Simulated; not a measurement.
Gas-phase electronic energies from the program, PBE0-D4/def2-TZVP geometries. CCSD(T)/CBS is the MP2 limit (def2-TZVPP, def2-QZVPP) plus CCSD(T) − MP2 in def2-TZVPP, frozen cores. DFT in def2-TZVPP. For Ge outer-core shells are correlated without core-valence functions, which leaves a few kJ/mol of doubt a bond. Scalar relativity is left out up to krypton. Each species was taken in one conformer, which may not be the lowest.

Reaction (formal exchange of groups at a Ge–F bond): `[F][GeH2][SiH3]` + `NCC1CC1` → `N[CH2][GeH2][SiH3]` + `FC1CC1`

| level | ΔE (eV) |
| --- | --- |
| ωB97M-V | 1.29 |
| B2PLYP | 1.35 |
| r2SCAN | 1.30 |
| CCSD(T)/def2-TZVPP | 1.32 |

**Question.** What does CCSD(T)/CBS give? (An estimate is asked.)

**Answer.** The calculation gave: +1.34 eV. The listed levels differ from it by -0.05, 0.01, -0.04, -0.02 eV.

Largest T1 diagnostic among the species: 0.012.

From PBE to PBE0 (25 % exact exchange), in def2-TZVPP and without D4, ΔE moves by +0.03 eV.

CCSD(T)/CBS has its own doubt, a few kJ/mol and more with outer-core shells, so smaller differences from it don't rank the levels.

Wall-clock times of runs on species here: CCSD(T)/def2-TZVPP single point (4 runs), 7 s to 4.1 min each. They ran on 2 to 4 threads of various AMD EPYC and Arm Neoverse processors (where recorded), plus one NVIDIA H100 GPU for one of the runs. Some shared hosts and GPUs; development build.
